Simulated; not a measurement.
Q: Spin polarisation of the 6p2 shell in the polonium ion Po2+. Start: [Hg] 6p(up 1, down 1); electrons of 6p are moved from spin down to spin up, other shells keep equal spins. All-electron calculation, scalar-relativistic Kohn-Sham, SCAN, spin-polarised, spherical densities, finite nucleus; meta-GGA in the generalised Kohn-Sham scheme; Fermi nuclear charge, rms radius of each element as measured or else 0.836 A^(1/3) + 0.57 fm. Program: a radial shooting solver on a logarithmic mesh with Libxc functionals. Estimate the energy gained and the exchange splitting at a moment of 1.5 Bohr magnetons.

A: At moment 1.5 the spin-polarisation energy is -0.485 eV and the 6p exchange splitting 1.572 eV, that is 1.048 eV per Bohr magneton; E = -I m^2/4 would give I = 0.863 eV.

Run times: of two timed runs behind this, the shorter needed 0.23 s of wall time and the longer 0.38 s, on one thread (processor not recorded).
